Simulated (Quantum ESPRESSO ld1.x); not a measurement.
Values are calculated unless marked as measured or tabulated.
Pa2.7+, configuration [Xe] 4f14 5d10 5f2 6s1.3 6p6 6d1 (fractional occupations, a model configuration). Code: ld1.x of Quantum ESPRESSO 7.5. Model: scalar-relativistic Kohn-Sham, PW91, spin-unpolarised, spherical densities, point nucleus.

X-ray form factor f0, the Fourier transform of the density (f0(0) = 88.3):

sin(theta)/lambda (1/angstrom),f0 (electrons)
0.05,87.265
0.1,84.445
0.15,80.503
0.2,76.127
0.25,71.800
0.3,67.767
0.4,60.759
0.5,54.861
0.6,49.716
0.8,41.256
1,34.864
1.25,28.721
1.5,23.841
2,17.319

The run behind this took 1.2 s of wall time on one thread of Intel Xeon at 2.6 GHz. The host was shared with other jobs.
